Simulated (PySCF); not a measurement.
## Relatives of 3-fluorophenol: ionisation energy (adiabatic, 0 K with zero-point energy, eV)

These are calculated values, ωB97X-D3(BJ)/ma-def2-TZVP in PySCF (grid level 2) at geometries from PBE0-D3(BJ)/def2-SVP. The prefix ma- adds one diffuse s and one diffuse p function on all atoms but H. ωB97X-D3(BJ) is ωB97X-V with D3(BJ) in place of VV10. Zero-point energies come from unscaled PBE0-D3(BJ)/def2-SVP harmonic frequencies.

Starting point: `Oc1cccc(F)c1` (C6H5FO), 8.59.

| molecule | value | change |
| --- | --- | --- |
| 3-fluoroaniline, `Nc1cccc(F)c1` (C6H6FN) | 7.85 | -0.74 |
| `Oc1ccccc1F` (C6H5FO) | 8.47 | -0.12 |
| 3-chlorophenol, `Oc1cccc(Cl)c1` (C6H5ClO) | 8.55 | -0.04 |
| 3-fluorotoluene, `Cc1cccc(F)c1` (C7H7F) | 8.76 | 0.18 |
| 3-fluorobenzonitrile, `N#Cc1cccc(F)c1` (C7H4FN) | 9.66 | 1.07 |

Gas phase, one low conformer a species, no spin-orbit coupling; the best conformer of a species may have been missed, which can turn small differences round.

Task: How does the value change on going from the starting point to 4-fluorophenol, `Oc1ccc(F)cc1` (C6H5FO)?

Result: It falls by 0.27 to 8.32.

Differences come from unrounded values, so a last digit can differ from that of the printed terms.

Time and hardware: 7 timed runs behind this (inputs of 13 to 15 atoms) took 23 to 38 min of wall time each (median 31 min), on one thread of various Arm Neoverse and Intel Xeon processors. The hosts were shared, so the times are rough.
